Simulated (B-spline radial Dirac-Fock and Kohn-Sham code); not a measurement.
Electron momentum distribution of Am⁷⁵⁺: Compton profiles

System: the Am⁷⁵⁺ ion in the configuration [Ar] 3d2.

Level of theory: the impulse approximation on Dirac-Fock orbitals of the configuration average with a finite nucleus; a radial atomic solver. pz is in atomic units of momentum; subshell profiles are per electron, for a selection of subshells; open shells are spread over both j values by their weights.

| pz | J total | J 1s1/2 | J 2p3/2 | J 3d5/2 |
| --- | --- | --- | --- | --- |
| 0 | 0.4871 | 0.00705 | 0.0145 | 0.0221 |
| 0.93 | 0.4858 | 0.00705 | 0.0145 | 0.0221 |
| 1.4 | 0.4841 | 0.00705 | 0.0145 | 0.0221 |
| 2 | 0.4810 | 0.00705 | 0.0145 | 0.0221 |
| 2.9 | 0.4744 | 0.00704 | 0.0145 | 0.0221 |
| 4.1 | 0.4617 | 0.00702 | 0.0145 | 0.0221 |
| 6 | 0.4331 | 0.00699 | 0.0144 | 0.0221 |
| 8.7 | 0.3781 | 0.00692 | 0.0143 | 0.0217 |
| 13 | 0.2788 | 0.00677 | 0.0138 | 0.0195 |
| 18 | 0.1870 | 0.00652 | 0.0125 | 0.0145 |
| 27 | 0.1040 | 0.00593 | 0.00901 | 0.00575 |
| 39 | 0.05473 | 0.00498 | 0.00460 | 0.00121 |
| 56 | 0.02366 | 0.00365 | 0.00147 | 0.000138 |
| 81 | 0.008980 | 0.00214 | 0.000284 | 9.30e-06 |
| 120 | 0.002956 | 0.000913 | 3.32e-05 | < 1e-6 |

J(0) = 0.4871. The 3p3/2 subshell gives the largest part, 27 %.

Mean momentum ⟨p⟩ by subshell (a.u.): 1s1/2 119, 2s1/2 42.5, 2p1/2 54.8, 2p3/2 43.3, 3s1/2 22.3, 3p1/2 26.3, 3p3/2 23.0, 3d3/2 27.4, 3d5/2 26.4.

Values without a named source are computed, but for edge energies of neutral atoms, which are taken from tables.
